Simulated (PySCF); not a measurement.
C3H10OSi2, SMILES CC(=O)[SiH2]C[SiH3]. Heavy atoms are numbered as in [CH3:1][C:2](=[O:3])[SiH2:4][CH2:5][SiH3:6]. Hydrogens are named by the atom that carries them.

Geometry: PBE0-D3(BJ)/def2-SVP. This is a generated structure with no PubChem entry under its InChIKey; it may be hypothetical. Other conformers were not sampled.

The numbers are results of ωB97X/def2-TZVP (PySCF), not measurements.

Atomic charges (e), one atom of each kind:

```json
[
 {"atom": "C1 (CH3)", "meta-Löwdin": "-0.38", "Löwdin": "…"},
 {"atom": "C2", "meta-Löwdin": "0.20", "Löwdin": "-0.43"},
 {"atom": "O3", "meta-Löwdin": "-0.41", "Löwdin": "0.12"},
 {"atom": "Si4 (SiH2)", "meta-Löwdin": "0.60", "Löwdin": "…"},
 {"atom": "C5 (CH2)", "meta-Löwdin": "-0.70", "Löwdin": "-0.52"},
 {"atom": "Si6 (SiH3)", "meta-Löwdin": "0.52", "Löwdin": "…"},
 {"atom": "H on C1", "meta-Löwdin": "0.13", "Löwdin": "…"},
 {"atom": "H on Si4", "meta-Löwdin": "-0.10", "Löwdin": "…"},
 {"atom": "H on C5", "meta-Löwdin": "0.14", "Löwdin": "0.15"},
 {"atom": "H on Si6", "meta-Löwdin": "-0.10", "Löwdin": "-0.04"}
]
```

Task: Fill in the missing entries. (Estimate from the structure and the level; the computed values follow.)

Result: 
- C1 (CH3), Löwdin: -0.29
- Si4 (SiH2), Löwdin: 0.32
- Si6 (SiH3), Löwdin: 0.24
- H on C1, Löwdin: 0.13
- H on Si4, Löwdin: -0.02

Task: Give the Mayer and Wiberg (Löwdin basis) orders of the bonds. (An estimate is asked for; the answer gives what the named calculation found.)

Result: 
| bond | Mayer | Wiberg |
|---|---|---|
| C1–C2 | 0.92 | 1.32 |
| C2–O3 | 1.99 | 2.68 |
| C2–Si4 | 0.90 | 0.98 |
| Si4–C5 | 0.98 | 1.18 |
| C5–Si6 | 0.96 | 1.22 |
